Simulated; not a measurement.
Results at the PBE0-D4/def2-TZVP geometry: HOMO–LUMO gap (PBE0/def2-TZVPP) 6.65 eV; HOMO energy (ωB97M-V/def2-TZVPP) -9.41 eV; HOMO energy (PBE/def2-TZVPP) -6.41 eV.

Each molecule was computed in one conformer, which needn't be the lowest.

(1) Which molecule gave them?
A. `O=C[SiH2][CH2][InH2]`
B. `C=C[SiH2][SnH3]`
C. `[SiH3]C[AsH2]`
D. `[BH2][GaH][O]CC`

Answers

(1) B. The others give `O=C[SiH2][CH2][InH2]`: 4.95, -9.07, -5.45; `[SiH3]C[AsH2]`: 7.19, -9.32, -6.13; `[BH2][GaH][O]CC`: 5.23, -9.94, -6.27.

Wall time of a run on species here: PBE0-D4/def2-TZVP vibrational analysis, 3.5 min. It ran on 2 threads of Arm Neoverse V1. Shared host; development build.
